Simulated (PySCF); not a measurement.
What moves σ(Si)?

GIAO PBE0/pcSseg-1 on GFN2-xTB geometries (PySCF 2.14.0 with density-fitted response routines, gas phase, non-relativistic):

```csv
SMILES,IAO charge (e) of Si,σ(Si) (ppm)
C=C[C@H](C)NC(=O)[SiH3],0.552,438.0
C#C[C@@H](C)NC(=O)[SiH3],0.555,436.3
C#C[C@H](C)NC(=O)[SiH2]O,0.977,398.8
C#C[C@@H](C)N(C)C(=O)[SiH3],0.545,435.0
C#CC[C@H](C)NC(=O)[SiH3],0.553,437.6
C#CCNC(=O)[SiH3],0.554,435.7
C#C[C@@H](CC)NC(=O)[SiH3],0.547,435.9
```

Q: Fit σ(Si) as a line in the IAO charge of Si. How well does it hold?

A: σ = 485.0 − 88.2 x, with x in e; correlation -1.00, rms deviation 1.2 ppm, largest 1.9 ppm at `C#C[C@@H](C)N(C)C(=O)[SiH3]`. A charge says how many electrons sit at the atom, not how easily they circulate, so such a line holds only within like compounds.

Q: A further member, `C#CC(=C)NC(=O)[SiH3]`, has x = 0.556. What does the line predict, and what does the calculation give?

A: The line gives 436.0 ppm; the calculation 436.1 ppm, a difference of 0.1 ppm, within the usual scatter of the fit.

Timing: 8 timed runs behind this (PBE0/pcSseg-1 NMR shielding; inputs of 14 to 20 atoms) took 38 s to 1.7 min of wall time each (median 76 s), on one thread of Arm Neoverse N1. The hosts were shared with other jobs, which can slow a run.
